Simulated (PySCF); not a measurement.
PySCF input (HF/def2-TZVPD):

```python
from pyscf import gto, scf, dft

mol = gto.M(
    atom='''
    Si   -0.00000000   -0.00000000   -1.23570419
    C     0.00000000    0.00000000    0.57438802
    O     0.00000000    0.00000000    1.73169132
    ''',
    basis='def2-tzvpd',
    charge=0,
    spin=2,
    symmetry='C2v',
    verbose=4,
)

mf = scf.UHF(mol).density_fit(auxbasis='def2-universal-jkfit')
mf.conv_tol = 1e-9
mf.max_cycle = 100
mf.max_memory = 1500
mf.kernel()
if not mf.converged:
    mf = mf.newton()
    mf.kernel(mf.make_rdm1())
mf.analyze()
```

Output:

```
PySCF version 2.14.0

[INPUT] verbose = 4
[INPUT] num. atoms = 3
[INPUT] num. electrons = 28
[INPUT] charge = 0
[INPUT] spin (= nelec alpha-beta = 2S) = 2
[INPUT] symmetry C2v subgroup None
[INPUT] Mole.unit = angstrom
[INPUT] Symbol           X                Y                Z      unit          X                Y                Z       unit  Magmom
[INPUT]  1 Si     0.000000000000   0.000000000000  -1.235704190000 AA    0.000000000000   0.000000000000  -2.335142490078 Bohr   0.0
[INPUT]  2 C      0.000000000000   0.000000000000   0.574388020000 AA    0.000000000000   0.000000000000   1.085436047031 Bohr   0.0
[INPUT]  3 O      0.000000000000   0.000000000000   1.731691320000 AA    0.000000000000   0.000000000000   3.272422327087 Bohr   0.0

nuclear repulsion = 66.478280064969
point group symmetry = Coov, use subgroup C2v
symmetry origin: [0.0000000e+00 0.0000000e+00 1.3498042e-09]
symmetry axis x: [1. 0. 0.]
symmetry axis y: [0. 1. 0.]
symmetry axis z: [0. 0. 1.]
num. orbitals of irrep A1 = 54
num. orbitals of irrep A2 = 12
num. orbitals of irrep B1 = 27
num. orbitals of irrep B2 = 27
number of shells = 42
number of NR pGTOs = 176
number of NR cGTOs = 120
basis = def2-tzvpd
ecp = {}

******** <class 'pyscf.df.df_jk.DFSymAdaptedUHF'> ********
method = DFSymAdaptedUHF
initial guess = minao
damping factor = 0
level_shift factor = 0
DIIS = <class 'pyscf.scf.diis.CDIIS'>
diis_start_cycle = 1
diis_space = 8
diis_damp = 0
SCF conv_tol = 1e-09
SCF conv_tol_grad = None
SCF max_cycles = 100
direct_scf = False
number electrons alpha = 15  beta = 13
Freeze 0 electrons in irreps []
    28 free electrons in irreps A1 A2 B1 B2
Set gradient conv threshold to 3.16228e-05
******** <class 'pyscf.df.df.DF'> ********
auxbasis = def2-universal-jkfit
init E= -401.854117587768
alpha HOMO (B1) = -0.119734307783652  LUMO (A1) = 0.0599287793336549
beta  HOMO (A1) = -0.314171554565789  LUMO (B2) = -0.119734307783655

WARN: HOMO -0.119734307783652 >= LUMO -0.119734307783655

WARN: alpha-B1 HOMO -0.119734307783652 > system LUMO -0.119734307783655

WARN: alpha-B2 HOMO -0.119734307783655 > system LUMO -0.119734307783655

WARN: beta-B1 LUMO -0.119734307783652 < system HOMO -0.119734307783652
[...]
beta  HOMO (A1) = -0.41033720071416  LUMO (B1) = 0.0214123640646502
  HOMO = -0.328448913115  LUMO = 0.0214123640647  gap/eV = 9.52021
Extra cycle  E= -401.658761837244  delta_E= -6.95e-11  |g|= 3.53e-06  |ddm|= 1.19e-05
converged SCF energy = -401.658761837244  <S^2> = 2.0622498  2S+1 = 3.0412167
**** SCF Summaries ****
Total Energy =                        -401.658761837244128
Nuclear Repulsion Energy =              66.478280064968970
One-electron Energy =                 -686.519283186262783
Two-electron Energy =                  218.382241284049712
Two-electron Coulomb Energy =          252.070039792266812
DFT Exchange-Correlation Energy =      -33.687798508217099
HOMO-LUMO gap [eV] =                     9.520210266777349
Wave-function symmetry = A2
alpha occupancy for each irrep:     A1   A2   B1   B2
                                     9    0    3    3
beta  occupancy for each irrep:     A1   A2   B1   B2
                                     9    0    2    2
**** MO energy ****
alpha MO #1 (A1 #1), energy= -68.8033366534053 occ= 1
alpha MO #2 (A1 #2), energy= -20.6742007151653 occ= 1
alpha MO #3 (A1 #3), energy= -11.3868360143876 occ= 1
alpha MO #4 (A1 #4), energy= -6.15193229412814 occ= 1
alpha MO #5 (B1 #1), energy= -4.25877972226758 occ= 1
alpha MO #6 (B2 #1), energy= -4.25877972226758 occ= 1
alpha MO #7 (A1 #5), energy= -4.25046705076699 occ= 1
alpha MO #8 (A1 #6), energy= -1.52180499953868 occ= 1
alpha MO #9 (A1 #7), energy= -0.889669061819781 occ= 1
alpha MO #10 (A1 #8), energy= -0.759353826406645 occ= 1
alpha MO #11 (B1 #2), energy= -0.678718354328867 occ= 1
alpha MO #12 (B2 #2), energy= -0.678718354328865 occ= 1
alpha MO #13 (A1 #9), energy= -0.457077345464398 occ= 1
alpha MO #14 (B1 #3), energy= -0.328448913114697 occ= 1
alpha MO #15 (B2 #3), energy= -0.328448913114694 occ= 1
alpha MO #16 (A1 #10), energy= 0.0596191959570425 occ= 0
alpha MO #17 (B1 #4), energy= 0.0768389593146646 occ= 0
alpha MO #18 (B2 #4), energy= 0.0768389593146637 occ= 0
alpha MO #19 (A1 #11), energy= 0.0787427508213902 occ= 0
alpha MO #20 (A1 #12), energy= 0.104723845894997 occ= 0
alpha MO #21 (B1 #5), energy= 0.11584088206439 occ= 0
alpha MO #22 (B2 #5), energy= 0.115840882064407 occ= 0
alpha MO #23 (A1 #13), energy= 0.142097160789254 occ= 0
alpha MO #24 (A2 #1), energy= 0.142097160789219 occ= 0
alpha MO #25 (A1 #14), energy= 0.16841888681831 occ= 0
alpha MO #26 (B1 #6), energy= 0.20707774646108 occ= 0
alpha MO #27 (B2 #6), energy= 0.207077746461077 occ= 0
alpha MO #28 (A1 #15), energy= 0.228726272507137 occ= 0
alpha MO #29 (A1 #16), energy= 0.25201295565688 occ= 0
alpha MO #30 (B1 #7), energy= 0.281723043918693 occ= 0
alpha MO #31 (B2 #7), energy= 0.281723043918709 occ= 0
alpha MO #32 (A1 #17), energy= 0.307025566240426 occ= 0
alpha MO #33 (A2 #2), energy= 0.307025566240426 occ= 0
alpha MO #34 (A1 #18), energy= 0.339734186103677 occ= 0
alpha MO #35 (B1 #8), energy= 0.411324151327252 occ= 0
alpha MO #36 (B2 #8), energy= 0.411324151327277 occ= 0
alpha MO #37 (A1 #19), energy= 0.413499557092998 occ= 0
alpha MO #38 (A1 #20), energy= 0.427707889191711 occ= 0
alpha MO #39 (A2 #3), energy= 0.427707889191698 occ= 0
alpha MO #40 (A1 #21), energy= 0.489766798798556 occ= 0
alpha MO #41 (B1 #9), energy= 0.491708313614241 occ= 0
alpha MO #42 (B2 #9), energy= 0.491708313614244 occ= 0
alpha MO #43 (A1 #22), energy= 0.582456583029888 occ= 0
alpha MO #44 (B1 #10), energy= 0.58771769971171 occ= 0
alpha MO #45 (B2 #10), energy= 0.5877176997117 occ= 0
alpha MO #46 (A1 #23), energy= 0.604593059137591 occ= 0
alpha MO #47 (A2 #4), energy= 0.604593059137554 occ= 0
alpha MO #48 (A1 #24), energy= 0.654901435876184 occ= 0
alpha MO #49 (B1 #11), energy= 0.6942367113627 occ= 0
alpha MO #50 (B2 #11), energy= 0.694236711362675 occ= 0
alpha MO #51 (A1 #25), energy= 0.72840626451422 occ= 0
alpha MO #52 (A1 #26), energy= 0.768262556242474 occ= 0
alpha MO #53 (A1 #27), energy= 0.967842368632912 occ= 0
alpha MO #54 (A1 #28), energy= 0.970398154643098 occ= 0
alpha MO #55 (A2 #5), energy= 0.970398154643032 occ= 0
alpha MO #56 (B1 #12), energy= 1.02911041143602 occ= 0
alpha MO #57 (B2 #12), energy= 1.02911041143609 occ= 0
alpha MO #58 (A1 #29), energy= 1.04499649245917 occ= 0
alpha MO #59 (B1 #13), energy= 1.13304502286249 occ= 0
alpha MO #60 (B2 #13), energy= 1.13304502286251 occ= 0
alpha MO #61 (B1 #14), energy= 1.18552128471057 occ= 0
alpha MO #62 (B2 #14), energy= 1.18552128471057 occ= 0
alpha MO #63 (A1 #30), energy= 1.2644579459096 occ= 0
alpha MO #64 (A2 #6), energy= 1.26445794590959 occ= 0
alpha MO #65 (A1 #31), energy= 1.2663651010002 occ= 0
alpha MO #66 (A1 #32), energy= 1.34875706076169 occ= 0
alpha MO #67 (A2 #7), energy= 1.34875706076169 occ= 0
alpha MO #68 (A1 #33), energy= 1.36347784223043 occ= 0
alpha MO #69 (B1 #15), energy= 1.39422127047207 occ= 0
alpha MO #70 (B2 #15), energy= 1.39422127047207 occ= 0
alpha MO #71 (B1 #16), energy= 1.53261979535265 occ= 0
alpha MO #72 (B2 #16), energy= 1.53261979535264 occ= 0
alpha MO #73 (A1 #34), energy= 1.63551008987874 occ= 0
alpha MO #74 (B1 #17), energy= 1.75532856831905 occ= 0
alpha MO #75 (B2 #17), energy= 1.75532856831906 occ= 0
alpha MO #76 (A1 #35), energy= 1.8517017417033 occ= 0
alpha MO #77 (B1 #18), energy= 1.94628783396198 occ= 0
alpha MO #78 (B2 #18), energy= 1.94628783396201 occ= 0
alpha MO #79 (A1 #36), energy= 1.97049509042945 occ= 0
alpha MO #80 (A1 #37), energy= 1.97092263466269 occ= 0
alpha MO #81 (A2 #8), energy= 1.97092263466274 occ= 0
alpha MO #82 (A1 #38), energy= 2.12013311948744 occ= 0
alpha MO #83 (B1 #19), energy= 2.52955779237254 occ= 0
alpha MO #84 (B2 #19), energy= 2.52955779237254 occ= 0
alpha MO #85 (A1 #39), energy= 2.64055797081625 occ= 0
alpha MO #86 (A1 #40), energy= 2.69008660392638 occ= 0
alpha MO #87 (B1 #20), energy= 2.89274885627485 occ= 0
alpha MO #88 (B2 #20), energy= 2.89274885627485 occ= 0
alpha MO #89 (A1 #41), energy= 3.18433862649633 occ= 0
alpha MO #90 (A2 #9), energy= 3.18433862649632 occ= 0
alpha MO #91 (B1 #21), energy= 3.30259285360149 occ= 0
alpha MO #92 (B2 #21), energy= 3.30259285360149 occ= 0
alpha MO #93 (A1 #42), energy= 3.36454812697028 occ= 0
alpha MO #94 (A2 #10), energy= 3.36454812697032 occ= 0
alpha MO #95 (B1 #22), energy= 3.46693335668762 occ= 0
alpha MO #96 (B2 #22), energy= 3.46693335668764 occ= 0
alpha MO #97 (A1 #43), energy= 3.62106138115706 occ= 0
alpha MO #98 (A1 #44), energy= 3.70177903484482 occ= 0
alpha MO #99 (B1 #23), energy= 3.99440461780167 occ= 0
alpha MO #100 (B2 #23), energy= 3.99440461780164 occ= 0
alpha MO #101 (A1 #45), energy= 4.63872166664702 occ= 0
alpha MO #102 (A1 #46), energy= 4.83794406600924 occ= 0
[...]
```
